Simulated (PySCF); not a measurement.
Geometry (Å), X unknown:
```csv
atom,x,y,z
X1,0.11,0.00,-0.22
S2,0.13,0.01,2.38
H3,-0.79,0.92,2.74
H4,-0.66,-1.02,2.75
C5,0.14,0.01,-2.19
O6,0.16,0.01,-3.34
C7,2.16,-0.01,-0.21
O8,3.30,-0.02,-0.25
C9,-1.93,0.02,-0.26
O10,-3.08,0.03,-0.31
C11,0.13,2.05,-0.24
O12,0.14,3.19,-0.27
C13,0.10,-2.04,-0.25
O14,0.09,-3.18,-0.28
```

Total charge 0, multiplicity 1, PBE0-D3(BJ)/def2-SVP geometry.

GIAO shieldings of the other atoms, PBE0, x2c-TZVPall-2c with free s on X and pcSseg-1 elsewhere, two-component X2C with screened spin–orbit coupling, gas phase (PySCF).

```
         atoms  spin-free (ppm)  with spin–orbit (ppm)
            S2            695.8                  731.8
            O6            -91.7                  -90.6
O8/O10/O12/O14            -88.5                  -87.7
            C5            -40.5                  -34.4
 C7/C9/C11/C13            -33.8                  -29.9
         H3/H4            29.23                  29.75
```

The difference holds spin–orbit coupling and the nuclei's own spin-dependent field terms, which count from fluorine on.

Problem. What is X, and roughly what is its own shielding with spin–orbit coupling?

Solution. X is molybdenum (Mo); σ = 1479 ppm at X1. The compound is SMILES [O+]#[C-]->[Mo](<-[SH2])(<-[C-]#[O+])(<-[C-]#[O+])(<-[C-]#[O+])<-[C-]#[O+], C$_{5}$H$_{2}$MoO$_{5}$S.

Of two timed runs behind this (inputs of 14 atoms), the shorter took 3.8 min of wall time and the longer 13 min, on one thread of Arm Neoverse V2. The hosts were shared, so the times are rough.
